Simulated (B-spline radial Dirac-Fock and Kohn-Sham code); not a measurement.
# Electron momentum distribution of Pu³⁰⁺: Compton profiles

System: plutonium as Pu³⁰⁺ in the configuration 1s2 2s2 2p6 3s2 3p6 3d10 4s2 4p6 4d10 4f14 5s2 5p2.

The run's input, task.json:

```json
{"items": [{
  "Z": 94,
  "q": 30,
  "cfg": [[1, 0, 2], [2, 0, 2], [2, 1, 6], [3, 0, 2], [3, 1, 6], [3, 2, 10], [4, 0, 2], [4, 1, 6], [4, 2, 10], [4, 3, 14], [5, 0, 2], [5, 1, 2]],
  "A": 244,
  "rrms": 5.8948,
  "do": ["scatter"],
  "s": [0.0, 0.09, 0.11, 0.13, 0.16, 0.19, 0.23, 0.28, 0.33, 0.4, 0.49, 0.59, 0.71, 0.86, 1.04, 1.25, 1.51, 1.83, 2.21, 2.66, 3.22, 3.88, 4.69],
  "pz": [0, 0.1, 0.15, 0.21, 0.31, 0.44, 0.65, 0.94, 1.4, 2.0, 2.9, 4.2, 6.1, 8.8, 13.0, 19.0, 27.0, 39.0, 57.0, 83.0, 120.0],
  "hv_scatter": [2000, 5000, 8047.8, 10000, 17479.3, 20000, 200000, 1000000]
}]}
```

Run with: `python xray_run.py task.json out`

Model: the impulse approximation on configuration-average Dirac-Fock orbitals. Program: a radial finite-basis atomic code. pz is in atomic units of momentum; subshell profiles are per electron, for a selection of subshells; open shells are spread over both j values by their weights.

```
  pz   J total   J 2p1/2   J 3s1/2   J 4f5/2   J 5p3/2
   0     3.218    0.0124    0.0564    0.0436     0.137
0.31     3.208    0.0124    0.0563    0.0436     0.137
0.44     3.198    0.0124    0.0563    0.0436     0.137
0.65     3.174    0.0124    0.0561    0.0436     0.136
0.94     3.129    0.0124    0.0557    0.0436     0.135
 1.4     3.033    0.0124    0.0547    0.0436     0.129
   2     2.877    0.0124    0.0530    0.0436     0.112
 2.9     2.635    0.0124    0.0495    0.0436    0.0709
 4.2     2.339    0.0123    0.0429    0.0432    0.0254
 6.1     1.924    0.0123    0.0319    0.0402    0.0153
 8.8     1.302    0.0123    0.0179    0.0299   0.00763
  13    0.7089    0.0120   0.00654    0.0131   0.00174
  19    0.3502    0.0110   0.00434   0.00299   0.00102
  27    0.1637   0.00882   0.00328  0.000409  0.000161
  39   0.06620   0.00534  0.000802  2.84e-05  0.000113
  57   0.02365   0.00211  0.000141  1.10e-06  4.44e-05
  83  0.008380  0.000560  0.000120    < 1e-6  7.77e-06
 120  0.002891  0.000118  5.75e-05    < 1e-6    < 1e-6
```

J(0) = 3.218. The 5s1/2 subshell gives the largest part, 12 %.

Mean momentum ⟨p⟩ by subshell (a.u.): 1s1/2 116, 2s1/2 41.2, 2p1/2 53.4, 2p3/2 42.4, 3s1/2 20.4, 3p1/2 24.2, 3p3/2 21.0, 3d3/2 25.2, 3d5/2 24.2, 4s1/2 11.0, 4p1/2 12.4, 4p3/2 11.1, 4d3/2 12.5, 4d5/2 12.1, 4f5/2 13.4, 4f7/2 13.2, 5s1/2 6.33, 5p1/2 6.89, 5p3/2 6.39.

Values without a named source are computed, but for edge energies of neutral atoms, which are taken from tables.
